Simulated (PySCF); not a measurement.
Vertical ionisation energy: calculation against experiment

Computed at ωB97X-D3(BJ)/ma-def2-SVP // PBE0-D3(BJ)/def2-SVP with PySCF (density fitting, grid level 2).

```jsonl
{"molecule": "2-methoxythioanisole, COc1ccccc1SC (C8H10OS)", "computed / eV": "8.16", "measured / eV": "8.05", "difference": "0.11"}
{"molecule": "CC(C)Sc1ccccc1 (C9H12S)", "computed / eV": "8.63", "measured / eV": "8.46", "difference": "0.17"}
{"molecule": "hexamethyldisilane, C[Si](C)(C)[Si](C)(C)C (C6H18Si2)", "computed / eV": "8.81", "measured / eV": "8.69", "difference": "0.12"}
{"molecule": "tetraethylgermane, C[CH2][Ge]([CH2]C)([CH2]C)[CH2]C (C8H20Ge)", "computed / eV": "9.56", "measured / eV": "9.30", "difference": "0.26"}
{"molecule": "CCOP(=O)(OCC)OCC (C6H15O4P)", "computed / eV": "10.63", "measured / eV": "10.54", "difference": "0.09"}
```

Measured values: NIST Chemistry WebBook, evaluated or the median of agreeing entries (photoelectron band maxima). Mean signed difference 0.15 eV, mean absolute 0.15 eV, over these rows.

`CCCC1CCCC1` (C8H16): the gap is larger than usual, and may come from another state, site, conformer or species, from an onset or band maximum that doesn't mark the energy named, from the functional or basis, or from an outlying measurement.

Problem. What do calculation and experiment give for `CCCC1CCCC1` (C8H16)?

Solution. Computed 10.81 eV, measured 10.00 eV.

Run times: 6 timed runs behind this (inputs of 20 to 29 atoms) took 10 to 76 min of wall time each (median 17 min), on one thread of various Arm Neoverse and Intel Xeon processors. The hosts were shared with other jobs, which can slow a run.
